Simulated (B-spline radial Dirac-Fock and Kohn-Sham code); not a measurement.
Calculated with a radial finite-basis atomic code, using relaxed Dirac-Fock hole states (ΔSCF) with Breit and QED corrections and a finite nucleus. Electron correlation is not included.

**Question.** An atom or ion in its tabulated ground configuration has these computed binding energies (the last is its least bound level). Which is it?

```tsv
level	binding energy (eV)
1s	108449.7
2s	25524.4
2p1/2	24873.2
2p3/2	21908.6
3s	10418.3
```

**Answer.** Fr⁷⁵⁺: Z = 87 with 12 electrons, [Ne] 3s2. The hydrogen-like estimate √(E/Ry) = 89.3 for the K level lies 2.3 above Z (screening lowers it, relativity raises it); the outermost level, at 10418.3 eV, fixes the charge.

**Question.** Identify the element and charge state from the binding energies below (tabulated ground configuration; the least bound level is included).

```csv
level,binding energy (eV)
L1,19358.6
M1,5351.3
M2,5020.7
M5,3696.1
N2,1681.2
N4,1272.1
O1,823.6
```

**Answer.** Fr²⁶⁺: Z = 87 with 61 electrons, [Kr] 4d10 4f14 5s1.
